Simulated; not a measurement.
Neutral copernicium, 112 electrons, occupied as [Rn] 5f14 6d10 7s2 (a chosen configuration; the ground configuration is not known).

Calculated with a radial shooting solver on a logarithmic mesh with Libxc functionals: scalar-relativistic Kohn-Sham, PBE, spin-unpolarised, spherical densities, finite nucleus; Fermi nuclear charge, rms radius 6.07 fm (estimated from 0.836 A^(1/3) + 0.57 fm).

Energy parts (hartree):
part                        energy
total                  -46909.0737
kinetic                 62071.0891
electron-nucleus      -125017.5931
Hartree                 16720.1241
exchange-correlation     -682.6938

Orbitals (lengths in bohr, moments of r in powers of bohr; r(90%) holds 90 % of the orbital's charge):
orbital  occ.  eigenvalue (hartree)      <r^4>  r(90%)
1s          2             -7061.265  6.223e-08  0.0187
2s          2             -1437.235  7.572e-06  0.0652
2p          6             -1079.977  9.213e-06  0.0684
3s          2             -384.9263  0.0002699   0.159
3p          6             -289.6184  0.0004015   0.176
3d         10             -231.6874  0.0003246   0.167
4s          2             -109.6923   0.005038   0.328
4p          6             -78.85642   0.008207   0.371
4d         10             -56.81676   0.009999   0.392
4f         14             -36.35381   0.009096   0.384
5s          2             -28.25446    0.07297   0.637
5p          6             -18.00405     0.1338   0.742
5d         10              -9.99073     0.2302   0.852
6s          2              -4.98347      1.286    1.30
5f         14              -2.66613     0.5743    1.07
6p          6              -2.24687      3.393    1.66
7s          2              -0.34051      76.35    3.63
6d         10              -0.29730      24.38    2.69

The highest occupied level is 6d at -8.090 eV. The density falls to 0.001 e/bohr^3 at r = 4.30 bohr. Summed over all electrons, <r^2> = 78.12 bohr^2, which gives a Langevin (diamagnetic) susceptibility term of -61.9 x 10^-6 cm^3/mol.

Time and hardware: the run behind this needed 0.26 s (wall time) on one thread of Arm Neoverse N1. The host was shared with other jobs.
